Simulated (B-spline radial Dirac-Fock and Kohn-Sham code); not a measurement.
Energy-loss ionisation edge N1 of Cm

System: the Cm atom, configuration [Rn] 5f7 6d1 7s2. Level of theory: the first Born approximation with generalised oscillator strengths from a Dirac-Hartree-Slater potential (longitudinal and transverse terms; continuum final states only, so no white lines or fine structure); a radial finite-basis atomic code. The edge is taken at 1684.0 eV (tabulated value).

Edge shape dσ/dE in barn per eV:

| E − edge (eV) | 80 kV, 10 mrad | 300 kV, 10 mrad | 300 kV, 100 mrad |
| --- | --- | --- | --- |
| 1 | 0.0790 | 0.144 | 0.411 |
| 3 | 0.0764 | 0.139 | 0.402 |
| 6 | 0.0736 | 0.135 | 0.397 |
| 10 | 0.0714 | 0.131 | 0.396 |
| 15 | 0.0700 | 0.129 | 0.397 |
| 20 | 0.0693 | 0.128 | 0.398 |
| 30 | 0.0687 | 0.127 | 0.398 |
| 40 | 0.0677 | 0.126 | 0.396 |
| 50 | 0.0663 | 0.124 | 0.394 |
| 65 | 0.0641 | 0.121 | 0.394 |
| 80 | 0.0621 | 0.118 | 0.398 |
| 100 | 0.0598 | 0.114 | 0.404 |
| 125 | 0.0569 | 0.110 | 0.408 |
| 150 | 0.0541 | 0.106 | 0.408 |
| 200 | 0.0493 | 0.0984 | 0.400 |
| 250 | 0.0448 | 0.0914 | 0.388 |
| 300 | 0.0408 | 0.0851 | 0.374 |

For the first setting the maximum lies 1 eV above the edge. The intensity 300 eV above the edge is 52 % of the maximum.

Values without a named source are computed, but for edge energies of neutral atoms, which are taken from tables.
